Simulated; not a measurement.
**Ligand exchange: AlH2Br + C4H10S → AlH2(SH) + C4H9Br**

Species: AlH2Br `[AlH2][Br]`, singlet; C4H10S (1-butanethiol) `CCCCS`, singlet; AlH2(SH), singlet; C4H9Br `CCCCBr`, singlet. The partners trade Br for SH: Al–Br and C–SH bonds give way to Al–SH and C–Br.

Shapes, held fixed at every level: PBE0-D4/def2-TZVP. Flexible molecules stand in one conformer, not always the lowest. Programs: an electronic-structure code. The zero-point and thermal change to 298 K, harmonic and unscaled (PBE0-D4/def2-TZVP), is -1.1 kJ/mol.

| level | kind | ΔH(298 K) (kJ/mol) | less CCSD(T)/def2-TZVPP |
| --- | --- | --- | --- |
| HF/def2-TZVPP | Hartree–Fock | +54.6 | +13.4 |
| SPW92/def2-TZVPP | LDA | +38.2 | -3.0 |
| B3LYP-D4/def2-TZVPP | global hybrid | +41.6 | +0.4 |
| MP2/def2-TZVPP | perturbation theory | +42.6 | +1.4 |
| CCSD(T)/def2-SVP | coupled cluster or CI | +50.4 | +9.2 |
| CCSD/def2-SVP | coupled cluster or CI | +52.2 | +11.0 |
| CCSD(T)/def2-TZVPP | coupled cluster or CI | +41.2 | 0.0 |

The highest level, CCSD(T)/def2-TZVPP, gives ΔH(298 K) = +41.2 kJ/mol; the levels span +38.2 to +54.6. The column of differences is taken from that level and isn't an error. No measured value is set beside it here. Relativity is left out for Br unless named. Correlated rows may include outer-core shells of Br, which these sets cover unevenly.

Run times: 20 timed runs behind this (inputs of 4 to 15 atoms) needed 0.5 s to 18 min of wall time each (median 6 s), on 2 to 4 threads of AMD EPYC 7R13 or Arm Neoverse V1 (where recorded), plus one NVIDIA H100 GPU for 5 of the runs. Some hosts and some GPUs were shared with other jobs. The program was a development build.
